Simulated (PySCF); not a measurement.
**Substituent effects on chemical shifts**

Parent skeleton `[CH:1]#[C:2][CH:3]=[CH:4][CH2:5][F:6]`; one hydrogen on atom 1 is replaced by X. Hydrogens on one atom are averaged.

How the numbers were obtained: structure optimised with GFN2-xTB, GIAO PBE0/pcSseg-1 shieldings, in PySCF (one averaged value for each set of equivalent atoms, no solvent model, non-relativistic, single conformer).

δ = σ(ref) − σ, references computed at the same level: TMS for $^{13}$C and $^{1}$H; $^{19}$F against CFCl3.

Parent (X = H): C1 89.7, C2 86.2, C3 114.4, C4 149.9, C5 86.7, F6 -260.7, H(C3) 6.12, H(C4) 6.34, H(C5) 5.43 ppm. Effects are Δδ = δ(X) − δ(H), positive for deshielding.

Task: Give Δδ (ppm) for X = CF3, propynyl, CH2F, vinyl, ethynyl, C2H5, iPr, cPr, CH3.

Result: 
| X | SMILES | C1 | C2 | C3 | C4 | C5 | F6 | H(C3) | H(C4) | H(C5) |
| --- | --- | --- | --- | --- | --- | --- | --- | --- | --- | --- |
| CF3 | FC/C=C\C#CC(F)(F)F | +4.3 | +3.0 | -4.9 | +13.1 | -0.5 | +2.6 | -0.30 | +0.76 | +0.31 |
| propynyl | CC#CC#C/C=C/CF | -1.1 | -9.7 | +0.2 | +0.6 | +0.2 | +0.1 | +0.07 | +0.00 | +0.02 |
| CH2F | FCC#C/C=C\CF | +13.4 | +7.8 | -0.8 | +2.2 | -0.6 | +5.5 | -0.29 | +0.28 | +0.26 |
| vinyl | C=CC#C/C=C/CF | +11.4 | +12.5 | +3.4 | +1.4 | +1.0 | +14.5 | -0.15 | +0.41 | -0.05 |
| ethynyl | C#CC#C/C=C\CF | +4.9 | -13.2 | -0.9 | +9.3 | -0.2 | +5.5 | -0.33 | +0.57 | +0.30 |
| C2H5 | CCC#C/C=C/CF | +14.4 | -0.8 | +1.4 | -4.1 | +0.1 | -0.7 | +0.00 | -0.23 | -0.02 |
| iPr | CC(C)C#C/C=C\CF | +25.7 | -3.6 | +2.8 | -1.3 | -0.8 | +7.2 | -0.31 | +0.10 | +0.20 |
| cPr | FC/C=C\C#CC1CC1 | +25.3 | -7.8 | +2.5 | -3.6 | -0.9 | +7.3 | -0.30 | -0.01 | +0.06 |
| CH3 | CC#C/C=C/CF | +8.6 | -1.7 | +1.5 | -4.3 | +0.1 | -0.7 | -0.02 | -0.26 | -0.03 |

Task: Which position responds most, and to which substituents?

Result: C1: from -1.1 ppm with propynyl to +25.7 ppm with iPr.

Unscaled 19F shifts against computed CFCl3 carry errors that often reach 10 to 50 ppm.

Run times: 10 timed runs behind this (PBE0/pcSseg-1 NMR shielding; inputs of 11 to 20 atoms) needed 24 to 70 s of wall time each (median 46 s), on one thread of Arm Neoverse N1. The hosts were shared, so the times are rough.
